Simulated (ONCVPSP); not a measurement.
## Pseudopotential generation for Cf: ONCV, PBEsol, fully relativistic.

- Element: californium (Cf)
- Generator: ONCVPSP 4.0.1
- Type: optimised norm-conserving Vanderbilt (ONCV)
- Functional: PBEsol
- Relativity: fully relativistic
- Frozen core: [Xe] 4f14 5d10
- Valence charge: 20
- Reference configuration: 5f10 6s2 6p6 7s2
- Partial waves: 6s+7s: rc 1.92 bohr, ncon 4, nbas 7, qcut 5.4 1/bohr, 2 projectors; 6p: rc 1.26 bohr, ncon 5, nbas 10, qcut 4.3 1/bohr, 2 projectors, debl 3.2 Ha; d scattering state at 0.2 Ha: rc 1.96 bohr, ncon 4, nbas 7, qcut 4.2 1/bohr, 2 projectors, debl 2.2 Ha; 5f: rc 1.02 bohr, ncon 4, nbas 9, qcut 10.8 1/bohr, 3 projectors, debl 1.7 Ha
- Local potential: polynomial inside 1.02 bohr (lpopt 5, dvloc0 6 Ha)
- Core correction: Teter function, parameters optimised by the program

Open shells are filled in proportion to 2j + 1.

In the d channel the program set the typed energies aside and used 0.050, 2.250 Ha (j = l + 1/2; the other j can differ).

All-electron outer shells of the reference configuration (PBEsol, scalar-relativistic, ld1.x):

| shell | level (eV) | outermost node (bohr) | outermost maximum (bohr) |
| --- | --- | --- | --- |
| 6s | -56.38 | 0.69 | 1.18 |
| 6p | -24.19 | 0.79 | 1.44 |
| 5f | -4.09 | 0.38 | 0.87 |
| 7s | -4.00 | 1.56 | 3.29 |

(1) Estimate the cutoffs (Ha) at which the residual kinetic energy of the hardest occupied pseudo-wave falls to 1 and 0.1 mHa per electron.

(2) What does a ghost test show?

## Answers

(1) 215 Ha and 332 Ha.

(2) Ghosts flagged at negative energy: s at -189.9 eV, p3/2 at -467.4 eV, f7/2 at -472.3 eV, f5/2 at -364.3 eV; GHOST(+) flagged for p3/2 at 17.7 eV, p1/2 at 109.6 eV, d5/2 at 111.8 eV, d3/2 at 135.2 eV. A true bound ghost makes a file unfit for plane-wave use.

Its largest configuration-test error is +0.7 meV (5f10 6s2 6p6 7s1). 2 of 4 tests not solved or not reliable.

Run time: the ONCVPSP run behind this took 22 s (wall time) on one thread (processor not recorded).
